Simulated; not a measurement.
Reactions of CH4FNOSi (`C=N[SiH](O)F`).

Program: an electronic-structure code. Geometries: PBE0-D4/def2-TZVP. ΔE: electronic, gas phase. CCSD(T)/CBS adds triple-zeta CCSD(T) − MP2 to the extrapolated MP2 energy (def2 sets, frozen cores). This one scheme is used for every species, atoms too. Open shells (•) are unrestricted, without spin–orbit coupling. Spin–orbit coupling would lower the free atoms: a little for C, F, O, Si. One conformer a species, not always the lowest.

Order these by ΔE at CCSD(T)/CBS, lowest first. (Estimate.)
A. `C=N[SiH](O)F` → `NC(=O)[SiH2]F`
B. `C=N[SiH](O)F` + NH₃ → `C=N[SiH](N)O` + H–F
C. `C=N[SiH](O)F` + `NBS` → `O[SiH](F)NBS` + `C=N`
D. `C=N[SiH](O)F` → `O/C(F)=N/[SiH3]`
E. `C=N[SiH](O)F` + `N[SiH2]F` → `O[SiH](F)N[SiH2]F` + `C=N`
F. `C=N[SiH](O)F` → C• + F• + 4 H• + N• + O• + Si•
G. `C=N[SiH](O)F` + `CCl` → `C=N[SiH](F)CCl` + H₂O

E (-25.3 kJ/mol), C (-15.9 kJ/mol), B (+88.9 kJ/mol), G (+115.3 kJ/mol), A (+138.1 kJ/mol), D (+300.5 kJ/mol), F (+3625.3 kJ/mol).

Largest T1 diagnostic: 0.015, for `NC(=O)[SiH2]F`.

Wall-clock times of runs on species here: PBE0-D4/def2-TZVP vibrational analysis (11 runs), 0.8 s to 5.1 min each. They ran on 2 to 4 threads of various AMD EPYC, Arm Neoverse and Intel Xeon processors (where recorded). Some shared hosts; development build.
